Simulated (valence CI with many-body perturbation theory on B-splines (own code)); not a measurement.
Cn XXXII: electric-dipole lines

Level of theory: valence CI with perturbative core correlation (CI+MBPT): three valence electrons over a frozen Dirac-Fock core [Xe] 4f14 5d10, a basis of 7 s, 7 p, 7 d, 7 f, 4 g, 2 h functions for each j, with the one-electron correlation potential Σ1 (screened to all orders), the two-electron term Σ2, the three-electron term Σ3, Breit, model QED; selected single and double excitations, second order for the rest, scaled by the run's own slope (own B-spline code, finite nucleus).

No measured spectrum was set against this ion. As an estimate, large intervals hold to a few tenths of a per cent, small ones and those within an open d or f shell to about a per cent. Excitations out of the core, of the other parity, are not computed and may begin above about 161 eV (a cautious bound); beyond it only levels of the ground parity were kept, without lifetimes. The start configuration was taken from a lighter ion of the sequence.

Lines 51 to 100 of 578 in falling wavelength, among levels below 1301000 cm⁻¹, chosen from the strongest by gf and those to the six lowest levels. Wavelengths and rates use the calculated energies. Electric multipoles are in the length gauge, E1 and E2 with the static RPA response of the core. Weak lines are less certain than strong ones. Lines between different terms over intervals too small for the method are left out, as are lines whose strength nearly cancels.

Levels are named by their leading jj configuration (3d3/2^4 stands for four electrons in 3d with j = 3/2), which in mixed levels can hold well under half, so a name can repeat and another be missing. Letters in brackets count levels of one name in rising energy.

```
λ vac (Å)                           Upper                        Lower   A (s⁻¹)  log gf  Branch %
    466.5      (5f5/2 5f7/2 6s) J=7/2 [b]              (5f5/2^3) J=9/2  5.15e+05   -3.87      60.4
    465.6      (5f5/2 5f7/2 6s) J=3/2 [b]              (5f5/2^3) J=3/2  6.82e+05   -4.05      34.3
    464.1              (5f7/2^2 6s) J=5/2    (5f5/2^2 5f7/2) J=5/2 [a]  2.13e+05   -4.38      19.2
    445.9          (5f5/2 5f7/2 6s) J=1/2              (5f5/2^3) J=3/2  5.46e+05   -4.49      26.4
    444.9              (5f7/2^2 6s) J=3/2    (5f5/2^2 5f7/2) J=5/2 [a]  2.19e+05   -4.58       9.4
    444.8             (5f7/2^2 6s) J=11/2   (5f5/2^2 5f7/2) J=11/2 [a]  1.08e+05   -4.42       8.6
    428.1     (5f5/2 5f7/2 6s) J=11/2 [b]              (5f5/2^3) J=9/2  4.41e+04   -4.84       9.2
    410.4              (5f7/2^2 6s) J=7/2              (5f5/2^3) J=5/2  6.51e+02   -6.88       0.1
    387.4              (5f7/2^2 6s) J=5/2              (5f5/2^3) J=5/2  5.10e+03   -6.16       0.5
    374.0              (5f7/2^2 6s) J=3/2              (5f5/2^3) J=5/2  7.16e+04   -5.22       3.1
    362.7              (5f7/2^2 6s) J=5/2              (5f5/2^3) J=3/2  3.28e+03   -6.41       0.3
    361.3              (5f7/2^2 6s) J=9/2              (5f5/2^3) J=9/2  1.60e+04   -5.51       4.0
    350.9              (5f7/2^2 6s) J=3/2              (5f5/2^3) J=3/2  2.25e+04   -5.78       1.0
    347.6             (5f7/2^2 6s) J=11/2              (5f5/2^3) J=9/2  1.78e+03   -6.41       0.1
    347.2              (5f7/2^2 6s) J=7/2              (5f5/2^3) J=9/2  6.50e+02   -7.03       0.1
    313.4  (5f5/2 5f7/2 6p1/2) J=11/2 [a]          (5f7/2^2 6s) J=11/2  5.24e+07   -2.03       0.3
    313.0           (5f5/2^2 6p1/2) J=9/2   (5f5/2 5f7/2 6s) J=9/2 [b]  5.61e+07   -2.08       0.3
    312.9   (5f5/2 5f7/2 6p1/2) J=9/2 [a]          (5f7/2^2 6s) J=11/2  3.92e+07   -2.24       0.2
    305.1   (5f5/2 5f7/2 6p1/2) J=5/2 [a]           (5f7/2^2 6s) J=7/2  7.75e+07   -2.19       0.4
    304.2              (5f7/2^2 6s) J=1/2              (5f5/2^3) J=3/2  3.14e+02   -8.06       0.0
    302.6           (5f5/2^2 6p1/2) J=9/2   (5f5/2 5f7/2 6s) J=9/2 [a]  5.60e+07   -2.11       0.3
    295.1           (5f5/2^2 6p1/2) J=7/2   (5f5/2 5f7/2 6s) J=9/2 [b]  8.16e+07   -2.07       0.4
    294.8           (5f5/2^2 6p1/2) J=5/2   (5f5/2 5f7/2 6s) J=5/2 [a]  7.73e+07   -2.22       0.4
    288.4           (5f5/2^2 6p1/2) J=1/2       (5f5/2 5f7/2 6s) J=1/2  2.79e+08   -2.16       1.5
    285.9           (5f5/2^2 6p1/2) J=7/2   (5f5/2 5f7/2 6s) J=9/2 [a]  6.48e+07   -2.20       0.3
    285.5           (5f5/2^2 6p1/2) J=3/2   (5f5/2 5f7/2 6s) J=5/2 [a]  1.51e+08   -2.13       0.8
    284.6           (5f5/2 6p1/2^2) J=5/2       (5f7/2 6s 6p1/2) J=5/2  9.22e+07   -2.17       0.2
    282.2      (5f5/2 6s 6p1/2) J=5/2 [a]           (5f5/2 6s^2) J=5/2  3.08e+08   -1.66      43.5
    280.8  (5f5/2 5f7/2 6p1/2) J=11/2 [b]          (5f7/2^2 6s) J=11/2  4.83e+07   -2.16       0.3
    276.8      (5f5/2 5f7/2 6p1/2) J=13/2          (5f7/2^2 6s) J=13/2  1.01e+08   -1.79       0.6
    272.3      (5f7/2 6s 6p1/2) J=7/2 [a]           (5f7/2 6s^2) J=7/2  4.61e+08   -1.39      71.8
    268.2      (5f5/2 6s 6p1/2) J=5/2 [a]              (5f7/2^3) J=5/2  2.66e+08   -1.76      37.6
    267.6   (5f5/2 5f7/2 6p1/2) J=9/2 [a]  (5f5/2 5f7/2 6s) J=11/2 [b]  1.99e+08   -1.67       1.1
    267.2   (5f5/2 5f7/2 6p1/2) J=5/2 [a]   (5f5/2 5f7/2 6s) J=3/2 [b]  3.75e+08   -1.62       2.1
    262.9          (5f5/2 6s 6p1/2) J=7/2           (5f5/2 6s^2) J=5/2  3.81e+09   -0.50      44.4
    262.4  (5f5/2 5f7/2 6p1/2) J=11/2 [a]      (5f5/2 5f7/2 6s) J=13/2  1.92e+08   -1.62       1.1
    261.8   (5f5/2 5f7/2 6p1/2) J=7/2 [a]   (5f5/2 5f7/2 6s) J=5/2 [b]  5.64e+08   -1.33       3.1
    260.3   (5f5/2 5f7/2 6p1/2) J=3/2 [a]       (5f5/2 5f7/2 6s) J=1/2  1.05e+09   -1.37       5.8
    258.8   (5f5/2 5f7/2 6p1/2) J=5/2 [a]   (5f5/2 5f7/2 6s) J=3/2 [a]  4.36e+08   -1.58       2.4
    258.5          (5f5/2 6s 6p1/2) J=3/2           (5f5/2 6s^2) J=5/2  3.84e+09   -0.81      44.6
    257.7      (5f5/2 6s 6p1/2) J=5/2 [b]           (5f5/2 6s^2) J=5/2  4.08e+09   -0.61      44.5
    254.8       (5f5/2 5f7/2 6p1/2) J=1/2       (5f5/2 5f7/2 6s) J=1/2  2.02e+09   -1.41      11.3
    254.5   (5f5/2 5f7/2 6p1/2) J=9/2 [a]   (5f5/2 5f7/2 6s) J=7/2 [b]  2.10e+09   -0.69      11.5
    254.4          (5f7/2 6s 6p1/2) J=9/2           (5f7/2 6s^2) J=7/2  7.45e+09   -0.14      85.6
    252.8           (5f5/2^2 6p1/2) J=9/2           (5f5/2^2 6s) J=9/2  6.74e+09   -0.19      39.3
    251.6  (5f5/2 5f7/2 6p1/2) J=11/2 [a]   (5f5/2 5f7/2 6s) J=9/2 [b]  3.12e+09   -0.45      17.3
    251.4          (5f7/2 6s 6p1/2) J=5/2           (5f7/2 6s^2) J=7/2  7.76e+09   -0.36      84.5
    251.4   (5f5/2 5f7/2 6p1/2) J=7/2 [b]   (5f5/2 5f7/2 6s) J=5/2 [b]  3.16e+08   -1.62       1.6
    250.9      (5f7/2 6s 6p1/2) J=7/2 [b]           (5f7/2 6s^2) J=7/2  8.31e+09   -0.20      83.9
    250.8          (5f5/2 6s 6p1/2) J=7/2              (5f7/2^3) J=5/2  3.30e+09   -0.60      38.5
```

Time and hardware: the calculation behind this took 95 s (wall time) on one thread of Intel Xeon at 2.3 GHz. The host was shared, so the time is rough.
